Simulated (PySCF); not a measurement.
# A computed series [M(H2CO)]2+

Computed with PySCF 2.14.0, PBE0, def2-SVP on the ligands, density fitting, scalar-relativistic core potentials, no spin-orbit coupling, vacuum. Each member is relaxed from one template within its symmetry. Distances are means of the shortest metal–ligand contacts, charges and spins Mulliken's; removal energies are rigid, with the ligand's formal charge and no counterpoise, so too large; for an anion taken off a cation in vacuum most of it is the attraction of opposite charges, and multiply charged cations can part far more cheaply with an electron moved from ligand to metal. lcecp potentials hold a fixed number of 4f electrons in the core, out of states, spins and gaps.

```json
{"metal": "La", "basis on the metal": "lcecp-0-SVP with ECP47", "point group": "C2v", "M–H2CO (Å)": "2.457", "charge on M (e)": "1.78", "removal of one H2CO (eV)": "2.38", "strongest infrared band, degenerate modes summed (cm⁻¹)": "1765", "unstable modes (below −25 cm⁻¹)": "0"}
{"metal": "Eu", "basis on the metal": "lcecp-0-SVP with ECP53", "point group": "C2v", "M–H2CO (Å)": "2.345", "charge on M (e)": "1.75", "removal of one H2CO (eV)": "2.62", "strongest infrared band, degenerate modes summed (cm⁻¹)": "1760", "unstable modes (below −25 cm⁻¹)": "0"}
{"metal": "Dy", "basis on the metal": "lcecp-0-SVP with ECP56", "point group": "C2v", "M–H2CO (Å)": "2.307", "charge on M (e)": "1.75", "removal of one H2CO (eV)": "2.71", "strongest infrared band, degenerate modes summed (cm⁻¹)": "1759", "unstable modes (below −25 cm⁻¹)": "0"}
{"metal": "Yb", "basis on the metal": "lcecp-0-SVP with ECP60", "point group": "C2v", "M–H2CO (Å)": "2.270", "charge on M (e)": "1.74", "removal of one H2CO (eV)": "2.80", "strongest infrared band, degenerate modes summed (cm⁻¹)": "1760", "unstable modes (below −25 cm⁻¹)": "0"}
{"metal": "Hg", "basis on the metal": "def2-SVP with ECP60", "point group": "Cs", "M–H2CO (Å)": "2.169", "charge on M (e)": "1.41", "removal of one H2CO (eV)": "4.97", "strongest infrared band, degenerate modes summed (cm⁻¹)": "2935", "unstable modes (below −25 cm⁻¹)": "0"}
{"metal": "Ra", "basis on the metal": "CRENBL with ECP78", "point group": "C2v", "M–H2CO (Å)": "2.596", "charge on M (e)": "1.83", "removal of one H2CO (eV)": "2.08", "strongest infrared band, degenerate modes summed (cm⁻¹)": "1784", "unstable modes (below −25 cm⁻¹)": "0"}
```

What does the calculation give for Nd, lcecp-0-SVP with ECP50?

point group: C2v, M–H2CO (Å): 2.394, charge on M (e): 1.76, removal of one H2CO (eV): 2.52, strongest infrared band, degenerate modes summed (cm⁻¹): 1761, unstable modes (below −25 cm⁻¹): 0.
```xyz
5

Nd    0.0000    0.0000   -0.3427
O     0.0000    0.0000    2.0514
C     0.0000    0.0000    3.2805
H     0.9540    0.0000    3.8441
H    -0.9540    0.0000    3.8441
```

From La to Yb the M–H2CO distance shrinks by 0.19 Å, the lanthanide contraction, and the energy to remove one H2CO rises by 0.42 eV.

Moved off a saddle point of the template and relaxed again: Hg. One start shape was tried for each, so a minimum needn't be the lowest isomer. Oxidation states forced by the potential, rare, strongly oxidising or of another configuration in reality: [La(H2CO)]2+, [Nd(H2CO)]2+, [Dy(H2CO)]2+.

Time and hardware: 27 of the runs behind this (PySCF; inputs of 5 atoms) took 0.1 to 31 s of wall time each (median 7.9 s), on 2 threads of various AMD EPYC, Arm Neoverse and Intel Xeon processors. The hosts were shared, so the times are rough.
